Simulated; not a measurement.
One change: `CBOC=O` becomes `O=CO[SiH2][SiH3]`.

PBE0-D4/def2-TZVP geometries, multiplicity 1. Each molecule was computed in one conformer, which needn't be the lowest.

| property | `CBOC=O` |
| --- | --- |
| HOMO energy (PBE/def2-TZVPP) / eV | -6.90 |
| size of the dipole moment (PBE/def2-TZVPP) / D | 1.97 |
| ideal-gas entropy at 298 K and 1 bar (rigid rotor, harmonic PBE0-D4/def2-TZVP) / J/(mol·K) | 326 |
| size of the dipole moment (ωB97M-V/def2-TZVPP) / D | 2.02 |
| HOMO–LUMO gap (PBE0/def2-TZVPP) / eV | 7.49 |
| zero-point energy (PBE0-D4/def2-TZVP) / kJ/mol | 192.7 |

Problem. Give the same properties after the change, and the shifts. (Best estimate.)

Solution. The calculation gave: 
| property | `O=CO[SiH2][SiH3]` | shift |
| --- | --- | --- |
| HOMO energy (PBE/def2-TZVPP) / eV | -6.93 | -0.03 |
| size of the dipole moment (PBE/def2-TZVPP) / D | 1.23 | -0.74 |
| ideal-gas entropy at 298 K and 1 bar (rigid rotor, harmonic PBE0-D4/def2-TZVP) / J/(mol·K) | 361 | 35 |
| size of the dipole moment (ωB97M-V/def2-TZVPP) / D | 1.30 | -0.72 |
| HOMO–LUMO gap (PBE0/def2-TZVPP) / eV | 7.69 | 0.20 |
| zero-point energy (PBE0-D4/def2-TZVP) / kJ/mol | 174.5 | -18.2 |

With PBE0 the HOMO rises by 0.28 eV and the LUMO rises by 0.48 eV, so the gap widens by about 0.20 eV. PBE moves the HOMO by -0.03 eV and ωB97M-V by 0.65 eV. The zero-point energy changes by -18.2 kJ/mol with +3 modes. Dipoles are sizes alone; their direction can turn.

Positive LUMOs are unbound, so they and the gaps depend on the basis.

Wall-clock times of runs on species here (10 to 11 atoms): PBE0-D4/def2-TZVPP single point (2 runs), 2.3 to 3.3 s each; B97M-V/def2-TZVPP single point (2 runs), 7 to 11 s each; wB97M-V/def2-TZVPP single point (2 runs), 8.5 to 13 s each; PBE0-D4/def2-TZVP relaxation (2 runs), 33 to 38 s each; PBE0-D4/def2-TZVP vibrational analysis (2 runs), 1.9 to 2.7 min each. They ran on 2 to 4 threads of Arm Neoverse V1 or Intel Xeon Platinum 8488C. The hosts were shared, and the program was a development build.
